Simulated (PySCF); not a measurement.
**Spectroscopy problems**

PySCF 2.14 calculation with PBE0/pcSseg-1 with gauge-including orbitals and geometry from GFN2-xTB; in vacuum, fast rotation and ring inversion assumed for equivalent nuclei, a single conformation, no relativistic terms.

Chemical shifts δ = σref − σ; TMS for $^{1}$H and $^{13}$C, all at this level. Splittings of carbon signals by F and P are missing where no couplings were computed. Where no couplings were computed, multiplicities follow the n + 1 count of equivalent neighbours, and m marks all less simple cases (inequivalent or close neighbours, rings, F or P nearby). Shifts are as computed. Against solution values, carbons near 30 ppm lie about +3 ppm off and those near 130 ppm about +5 ppm. Of 1211 compounds with measured shifts, 218 miss one by over three times the rms of a fit or turn the order of signals round; such compounds aren't used in these exercises.

Task: C$_{8}$H$_{6}$N$_{2}$. $^{1}$H NMR (400 MHz, computed): δ 6.18 (d, 1H), 5.78 (m, 1H), 3.16 (m, 1H), 2.76 (m, 1H), 1.92 (m, 1H), 0.75 (m, 1H). $^{13}$C{$^{1}$H} NMR (computed): δ 140.3 (CH), 140.3 (CH), 123.0 (C), 121.5 (C), 44.7 (CH2), 35.6 (CH2), 33.7 (C), 24.9 (C). Give a structure.

Result: SMILES N#C[C@@]12CC=C[C@]1(C#N)C2. Rings plus π bonds: 7 (2 rings in the answer). 8 carbon signals for 8 carbons: no two carbons are equivalent. Carbon types of the structure: 4 × C, 2 × CH, 2 × CH2, which accounts for all hydrogens. δC 140.3, 140.3: alkene CH; an sp2 carbon of a C=C bond. δC 123.0, 121.5: nitrile carbon; this is the usual window of a C≡N carbon, which has no attached hydrogen. δC 35.6, 33.7, 24.9: three-membered-ring carbon. δH 6.18, 5.78: hydrogen on an alkene CH; olefinic region.

The shifts were computed for this structure.

Task: C$_{5}$H$_{7}$FO$_{3}$Si. $^{1}$H NMR (600 MHz, computed): δ 5.50 (m, 2H), 4.71 (s, 2H), 4.20 (s, 3H). $^{13}$C{$^{1}$H} NMR (computed): δ 194.4 (C), 179.9 (C), 96.4 (C), 73.9 (CH2), 63.5 (CH3). Give a structure.

Result: `InChI=1S/C5H7FO3Si/c1-8-3-2-9-5(7)4(3)10-6/h2,10H2,1H3`. Rings plus π bonds: 3 (1 ring in the answer). 5 carbon signals for 5 carbons: no two carbons are equivalent. Carbon types of the structure: 3 × C, 1 × CH2, 1 × CH3, leaving 2 H on heteroatoms. δC 194.4: alkene carbon bearing oxygen; an sp2 carbon further deshielded by the attached heteroatom. δC 96.4: β carbon of an enol-ether or enamine type C=C; the O or N lone pair pushes π density onto this β carbon and shields it. δC 73.9: allylic sp3 CH2 bonded to O; pulled downfield by the heteroatom. δC 63.5: methyl carbon bonded to O; pulled downfield by the heteroatom.

The data come from this structure; uniqueness wasn't tested.

Time and hardware: of two timed runs behind this (PBE0/pcSseg-1 NMR shielding; inputs of 16 to 17 atoms), the shorter took 43 s of wall time and the longer 94 s, on one thread of Arm Neoverse N1 (where recorded). Some hosts were shared with other jobs.
